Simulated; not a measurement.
An input meant for CoCl tetraazaporphyrin (C16H8ClCoN8) (charge 0, singlet).

```yaml
crystal:
  periodic: [false, false, false]
  atoms:
    - {symbol: C, position_ang: [4.177941, 0.152718, -0.057149]}
    - {symbol: C, position_ang: [3.906208, 1.491125, -0.058304]}
    - {symbol: C, position_ang: [2.457670, 1.625938, -0.074700]}
    - {symbol: N, position_ang: [1.854429, 2.805175, -0.060943]}
    - {symbol: C, position_ang: [0.533283, 2.900785, -0.073822]}
    - {symbol: C, position_ang: [-0.155779, 4.182017, -0.056279]}
    - {symbol: C, position_ang: [-1.494184, 3.910264, -0.055932]}
    - {symbol: C, position_ang: [-1.628963, 2.461751, -0.073585]}
    - {symbol: N, position_ang: [-2.808237, 1.858543, -0.061206]}
    - {symbol: C, position_ang: [-2.903755, 0.537401, -0.076197]}
    - {symbol: C, position_ang: [-4.185011, -0.151574, -0.062555]}
    - {symbol: C, position_ang: [-3.913241, -1.490048, -0.063541]}
    - {symbol: C, position_ang: [-2.464745, -1.624895, -0.077344]}
    - {symbol: N, position_ang: [-1.861512, -2.804154, -0.062367]}
    - {symbol: C, position_ang: [-0.540395, -2.899708, -0.073682]}
    - {symbol: C, position_ang: [0.148637, -4.180980, -0.054131]}
    - {symbol: C, position_ang: [1.487022, -3.909174, -0.053221]}
    - {symbol: C, position_ang: [1.621875, -2.460692, -0.071869]}
    - {symbol: N, position_ang: [2.801116, -1.857454, -0.057929]}
    - {symbol: C, position_ang: [2.896674, -0.536334, -0.073138]}
    - {symbol: N, position_ang: [1.858520, 0.378563, -0.110901]}
    - {symbol: N, position_ang: [0.374611, -1.861586, -0.110965]}
    - {symbol: N, position_ang: [-1.865580, -0.377521, -0.112474]}
    - {symbol: N, position_ang: [-0.381636, 1.862584, -0.110840]}
    - {symbol: H, position_ang: [5.139349, -0.372019, -0.048496]}
    - {symbol: H, position_ang: [4.586910, 2.349161, -0.050970]}
    - {symbol: H, position_ang: [0.368987, 5.143375, -0.047565]}
    - {symbol: H, position_ang: [-2.352306, 4.590863, -0.046941]}
    - {symbol: H, position_ang: [-5.146389, 0.373233, -0.055616]}
    - {symbol: H, position_ang: [-4.593879, -2.348173, -0.057563]}
    - {symbol: H, position_ang: [-0.376216, -5.142289, -0.044631]}
    - {symbol: H, position_ang: [2.345088, -4.589806, -0.043068]}
    - {symbol: Co, position_ang: [-0.003597, 0.000443, 0.019966]}
    - {symbol: Cl, position_ang: [-0.004199, -0.000732, 2.195759]}
basis:
  gaussian: {orbitals: def2-TZVP, fitting: {mean_field: def2-universal-jkfit}}
magnetization: {spin_polarized: true, initial_magnetization: 1}
hamiltonian: {xc: {name: LC-wPBE}}
scf: {omitted_lower_state_checks: [starts]}
```

```sh
$ dft run in.yaml --threads 2 --pin off --events-out ev --progress --plain --max-ram 32768MiB --backend cuda --devices 0, --max-vram 18GiB
```

It prints (some lines left out):

```
Error: a molecule whose nuclei and cores have a total charge of 204 cannot have a net charge of 0 together with 1 unpaired electrons
```

In this input the number of unpaired electrons doesn't fit the electron count. The program refused the input.

The run behind this (34 atoms in its input) lasted 0.05 s of wall time on one NVIDIA H100 GPU, with 2 threads of AMD EPYC 7R13. The host and GPU were shared with other jobs. The program was a development build.
